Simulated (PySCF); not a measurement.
These compounds are isomers of formula C9H8F2.

A. SMILES C1=C\C=C/C=C(C(F)F)\C=C/1
B. SMILES C=C1C=CC=CC(C(F)F)=C1
C. SMILES C12=C(C=CC(F)=C1CF)CC2
D. `C=Cc1ccccc1C(F)F`

Spectrum 1. 1H NMR (500 MHz, computed): δ 6.70 (m, 1H), 6.39 (m, 1H), 6.31 (m, 1H), 6.30 (m, 1H), 6.24 (m, 1H), 6.23 (m, 1H), 6.23 (m, 1H), 6.19 (m, 1H). 13C{1H} NMR (computed): δ 146.6 (C), 144.8 (CH), 141.4 (CH), 141.3 (CH), 141.1 (CH), 140.5 (CH), 140.0 (CH), 138.9 (CH), 120.3 (CH).

Spectrum 2. 1H NMR (500 MHz, computed): δ 8.07 (m, 1H), 7.80 (m, 1H), 7.77 (m, 1H), 7.71 (m, 1H), 7.58 (m, 1H), 7.14 (m, 1H), 6.03 (m, 1H), 5.80 (m, 1H). 13C{1H} NMR (computed): δ 143.4 (C), 143.2 (CH), 137.6 (C), 136.4 (CH), 133.7 (CH), 132.5 (CH), 130.8 (CH), 126.4 (CH2), 119.8 (CH).

Spectrum 3. 1H NMR (500 MHz, computed): δ 6.50 (m, 1H), 6.10 (d, 1H), 6.04 (m, 1H), 5.78 (m, 1H), 5.56 (m, 1H), 5.54 (m, 1H), 4.81 (m, 1H), 4.77 (m, 1H). 13C{1H} NMR (computed): δ 152.6 (C), 149.1 (CH), 145.1 (CH), 139.9 (CH), 138.5 (C), 136.3 (CH), 133.3 (CH), 120.5 (CH2), 120.2 (CH).

Spectrum 4. 1H NMR (500 MHz, computed): δ 7.21 (m, 1H), 7.17 (m, 1H), 6.11 (m, 2H), 3.41 (m, 2H), 3.21 (m, 2H). 13C{1H} NMR (computed): δ 167.1 (C), 149.0 (C), 146.6 (C), 127.6 (CH), 127.5 (C), 119.5 (CH), 84.8 (CH2), 30.6 (CH2), 30.4 (CH2).

How the numbers were obtained: σ from GIAO-PBE0/pcSseg-1, GFN2-xTB structure, in PySCF 2.14 (in vacuum, non-relativistic Hamiltonian, fast rotation and ring inversion assumed for equivalent nuclei, a single conformation).

Shifts are taken against calculated references (same method and geometry level): TMS for 1H (31.72 ppm) and 13C (186.93 ppm). Splittings of carbon signals by F and P are missing where no couplings were computed. Where no couplings were computed, multiplicities follow the n + 1 count of equivalent neighbours, and m marks all less simple cases (inequivalent or close neighbours, rings, F or P nearby). Shifts are as computed. Against solution values, carbons near 30 ppm lie about +3 ppm off and those near 130 ppm about +5 ppm. Of 1211 compounds with measured shifts, 218 miss one by over three times the rms of a fit or turn the order of signals round; such compounds aren't used in these exercises.

Question: Which spectrum belongs to which compound?

Answer: 1–A, 2–D, 3–B, 4–C.

- Spectrum 1 (A): 9 13C signals; δC 146.6 is a fully substituted alkene carbon; δC 144.8 is an alkene CH.
- Spectrum 2 (D): 9 13C signals; δC 143.2 is an alkene CH; δC 136.4 is an aromatic CH.
- Spectrum 3 (B): 9 13C signals; δC 152.6 is a fully substituted alkene carbon; δC 149.1 is an alkene CH.
- Spectrum 4 (C): 9 13C signals; δC 167.1 is an aromatic carbon bearing fluorine; δC 127.6 is an aromatic CH.

Timing: 4 timed runs behind this (PBE0/pcSseg-1 NMR shielding; inputs of 19 atoms) took 45 s to 1.9 min of wall time each, on one thread of AMD EPYC 7R43. The hosts were shared, so the times are rough.
